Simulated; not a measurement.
Calculated with an electronic-structure code (gas phase, PBE0-D4/def2-TZVP geometries, no zero-point term in ΔE). CCSD(T)/CBS is the MP2 limit (def2-TZVPP, def2-QZVPP) plus CCSD(T) − MP2 in def2-TZVPP, frozen cores. Double bonds are as drawn, so ΔE can hold a change between cis and trans. Each species was taken in one conformer, which may not be the lowest.

`C/C(O)=[N]\[AlH2]` + `[CH3][Al]([OH])[SiH3]` → `[CH3][Al]([OH])[AlH2]` + `C/C(O)=N\[SiH3]`  (redistribution)

`C/C(O)=[N]\[AlH2]`:

Cartesian coordinates in Å:
```
C -0.875 -1.493 0.120
C -0.616 -0.067 -0.254
O -1.682 0.445 -0.914
N 0.414 0.593 -0.016
Al 1.928 1.339 0.410
H -1.068 -2.081 -0.780
H -0.023 -1.904 0.654
H -1.769 -1.554 0.743
H -1.457 1.360 -1.128
H 3.121 1.261 -0.627
H 2.028 2.101 1.794
```

`[CH3][Al]([OH])[SiH3]`:

Z-matrix (Å, degrees):
```
C
Al 1 1.943
H 1 1.093 2 111.6
H 1 1.095 2 111.2 3 -120.8
H 1 1.095 2 111.1 3 120.7
O 2 1.702 1 117.0 3 -0.8
Si 2 2.461 1 124.3 3 179.3
H 6 0.956 2 122.9 1 180.0
H 7 1.493 2 111.5 1 61.2
H 7 1.493 2 111.6 1 -57.9
H 7 1.492 2 112.7 1 -178.4
```

`[CH3][Al]([OH])[AlH2]`:

Z-matrix (Å, degrees):
```
C
Al 1 1.951
H 1 1.093 2 111.5
H 1 1.095 2 111.3 3 120.7
H 1 1.095 2 111.3 3 -120.7
O 2 1.708 1 114.7 3 0.5
Al 2 2.604 1 125.3 3 -179.5
H 6 0.955 2 123.8 1 -179.8
H 7 1.598 2 122.4 1 -87.8
H 7 1.598 2 122.5 1 91.8
```

`C/C(O)=N\[SiH3]`:

Z-matrix (Å, degrees):
```
C
C 1 1.495
H 1 1.092 2 109.6
H 1 1.092 2 109.5 3 117.2
H 1 1.087 2 111.3 3 -121.4
O 2 1.347 1 110.4 3 -58.4
N 2 1.259 1 129.5 3 121.6
H 6 0.968 2 105.9 1 -180.0
Si 7 1.715 2 132.4 1 0.0
H 9 1.495 7 114.7 2 0.1
H 9 1.485 7 108.6 2 -120.9
H 9 1.485 7 108.5 2 121.0
```

| species | CCSD(T)/CBS(def2) energy (Eh) |
| --- | --- |
| `C/C(O)=[N]\[AlH2]` | -451.62191 |
| `[CH3][Al]([OH])[SiH3]` | -648.59287 |
| `[CH3][Al]([OH])[AlH2]` | -600.90874 |
| `C/C(O)=N\[SiH3]` | -499.28482 |

(1) Work out ΔE.

Largest T1 diagnostic among the species: 0.014.

## Answers

(1) ΔE = (-600.90874) + (-499.28482) − (-451.62191) − (-648.59287) = 0.02122 Eh = +55.7 kJ/mol.

From PBE to PBE0 (25 % exact exchange), in def2-TZVPP and without D4, ΔE moves by −3.6 kJ/mol. In def2-TZVPP, CCSD(T) changes the Hartree–Fock value by +8.4 kJ/mol (the triples alone add +1.2 kJ/mol) and MP2 changes it by +10.6 kJ/mol.

Wall-clock times of runs on species here (10 to 12 atoms): PBE0-D4/def2-TZVPP single point (4 runs), 2.7 to 3.9 s each on 2 to 4 threads; MP2/def2-QZVPP single point (4 runs), 22 to 27 s each on 2 to 4 threads; PBE0-D4/def2-TZVP relaxation (4 runs), 31 s to 3.6 min each on 2 to 4 threads; PBE0-D4/def2-TZVP vibrational analysis (2 runs), 2.6 to 2.7 min each on 2 threads; CCSD(T)/def2-TZVPP single point (4 runs), 96 s to 4.5 min each on 2 to 4 threads. They ran on Arm Neoverse V1 or Intel Xeon Platinum 8488C. The hosts were shared, so the times are rough. The program was a development build.
